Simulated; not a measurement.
CH₅FGaNO, SMILES `C[O][Ga]([NH2])[F]`, 10 atoms. Charge 0, multiplicity 1. Correlated methods include outer-core shells of Ga, which these sets cover unevenly. Scalar relativity is left out up to krypton. All runs use 4 threads of an Arm Neoverse V2 on a shared host. Correlated methods freeze the cores.

Problem. How many basis functions does each run have, and how long does it take? RKS ωB97M-V/def2-SVP energy; RKS ωB97M-V/def2-QZVPP energy; RKS SPW92 (LDA)/def2-TZVPP energy; RHF-MP2/def2-QZVPP energy; direct RPA on PBE orbitals/def2-TZVPP energy; RHF-CCSD(T)/def2-SVP energy; RKS B2PLYP (frozen core)/def2-TZVPP energy; RKS BLYP-D4/def2-TZVPP energy; RKS PBE0-D4/def2-SVP energy; RKS PBE0-D4/def2-TZVP relaxation (23 steps); RKS ωB97X-V/def2-TZVPP energy; RKS PBE0-D4/def2-QZVPP energy. (An estimate is asked.)

Solution. The calculation gave: Other jobs shared the machine, so times are rough.

```
                                level                    job  functions  wall time  peak host memory (GiB)
           RKS SPW92 (LDA)/def2-TZVPP                 energy        242      1.1 s                    0.29
                 RKS PBE0-D4/def2-SVP                 energy        113      1.1 s                    0.48
               RKS BLYP-D4/def2-TZVPP                 energy        242      1.6 s                     0.3
  RKS B2PLYP (frozen core)/def2-TZVPP                 energy        242      4.5 s                    0.63
                 RKS ωB97M-V/def2-SVP                 energy        113      4.6 s                    0.48
direct RPA on PBE orbitals/def2-TZVPP                 energy        242        5 s                    0.59
               RKS PBE0-D4/def2-QZVPP                 energy        467        7 s                     1.7
               RKS ωB97X-V/def2-TZVPP                 energy        242        7 s                    0.76
                 RHF-CCSD(T)/def2-SVP                 energy        113        8 s                    0.61
               RKS ωB97M-V/def2-QZVPP                 energy        467       16 s                       2
                   RHF-MP2/def2-QZVPP                 energy        467       19 s                     2.7
                RKS PBE0-D4/def2-TZVP  relaxation (23 steps)        202       69 s                    0.58
```
